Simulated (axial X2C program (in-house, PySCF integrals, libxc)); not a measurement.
Which molecule has these constants?

Calculated with an in-house relativistic program for diatomic molecules, spin-free (one-electron X2C) or two-component (2c: spin–orbit coupling with atomic mean-field Coulomb and Gaunt terms, which also bring small scalar terms), in Dyall basis sets with cores contracted in-house; open shells are unrestricted.

A two-component PBE0 calculation in a Dyall 3-zeta basis gave Re = 1.415 Å, ωe = 1288.9 cm⁻¹, De = 3.69 eV, Ω = 3/2.

Which molecule is it?
A. RaO⁺
B. BaO⁺
C. BeO⁺

C. The others have BaO⁺ 2.054 Å and 553.4 cm⁻¹ (Ω = 1/2); RaO⁺ 2.129 Å and 531.4 cm⁻¹ (Ω = 1/2).

Each entry is the lowest single determinant of a limited PBE0 search at one distance. De goes to single-determinant-based atoms at the same level (for ions the charge split of lowest energy) and is withheld (n/a) where an atom does not fit its ground term or J level. Main or longest-lived isotopes. One determinant is a doubtful description, or other states lie close, for BaO⁺, RaO⁺; these need not be ground states, and all values refer to the states named. Some light 2c atoms are not at their ground J level, so De misses part of their lowering (0.04 eV or less). The functionals have no current term, which raises determinants with orbital currents.

Run times: 3 timed runs behind this (inputs of 2 atoms) took 1.6 to 13 s of wall time each, on one thread of Arm Neoverse V1 or Arm Neoverse V2. The hosts were shared with other jobs, which can slow a run.
